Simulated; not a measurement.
Values are calculated unless marked as measured or tabulated.
Fr XXIII, configuration [Kr] 4d10 4f14 5s2 5p3.

Code: a radial shooting solver on a logarithmic mesh with Libxc functionals. Model: scalar-relativistic Kohn-Sham, SCAN, spin-unpolarised, spherical densities, finite nucleus; meta-GGA in the generalised Kohn-Sham scheme; Fermi nuclear charge, rms radius 5.6951 fm.

Energy parts (eV):
part                       energy
total                  -654869.85
kinetic                 754057.50
electron-nucleus      -1610101.48
Hartree                 212307.96
exchange-correlation    -11133.83

Orbitals (lengths in bohr, moments of r in powers of bohr; <r^-3> diverges for s and p1/2; r(90%) holds 90 % of the orbital's charge):
\begin{tabular}{lrrrrr}
orbital & occ. & eigenvalue (eV) & <r^-3> & r(90%) & <r^4> \\ \hline
1s & 2 & -101963.9 & - & 0.0273 & 2.626e-07 \\
2s & 2 & -19123.17 & - & 0.0969 & 0.00003684 \\
2p & 6 & -16249.94 & 37630 & 0.0934 & 0.00003192 \\
3s & 2 & -5122.248 & - & 0.235 & 0.001302 \\
3p & 6 & -4308.170 & 8955 & 0.244 & 0.001499 \\
3d & 10 & -3539.119 & 1041 & 0.229 & 0.001153 \\
4s & 2 & -1629.612 & - & 0.498 & 0.02674 \\
4p & 6 & -1360.498 & 2305 & 0.537 & 0.03587 \\
4d & 10 & -1067.699 & 243.8 & 0.571 & 0.04507 \\
4f & 14 & -751.3061 & 53.58 & 0.597 & 0.05270 \\
5s & 2 & -691.2642 & - & 0.976 & 0.4018 \\
5p & 3 & -599.9837 & 638.8 & 1.06 & 0.5639 \\
\end{tabular}

The highest occupied level is 5p at -599.98 eV. Summed over all electrons, <r^2> = 8.905 bohr^2, which gives a Langevin (diamagnetic) susceptibility term of -7.05 x 10^-6 cm^3/mol. The electron density at the nucleus is 4.458e+06 e/bohr^3 (large components only). For comparison, the ionisation energy in NIST's Atomic Spectra Database is 620 eV (theoretical). In exact Kohn-Sham theory the highest level is minus the ionisation energy, but local and semilocal functionals leave it too shallow, through self-interaction and a potential that decays too fast; potentials with the right tail come closer.

Beside tabulated values, note that spin-unpolarised runs miss the spin-polarisation part of the exchange energy of open shells, and scalar-relativistic runs lack spin-orbit coupling.

Empty levels of this run are not shown, since the potential may be unsettled where no density lies.

The run behind this took 0.13 s on one thread (processor not recorded).
